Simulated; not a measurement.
Input:

Input:
```yaml
crystal:
  periodic: [false, false, false]
  atoms:
    - {symbol: Zn, position_ang: [-0.33633296, -0.31685854, -0.43001165]}
    - {symbol: Cl, position_ang: [1.70736839, 0.63245292, -0.98389702]}
    - {symbol: Cl, position_ang: [-1.11383964, -0.07329080, 1.74274111]}
basis:
  gaussian:
    orbitals: 6-31G
total_charge: -1
magnetization: {spin_polarized: true, initial_magnetization: 1}
correlation: {method: ccsd_t, electrons: outside_noble_gas}
```

### Question
Which total energy does the run end on?

### Answer
-2696.87644 Eh (CCSD(T)/6-31G).

The spin state was set by rule; other spins were not relaxed.
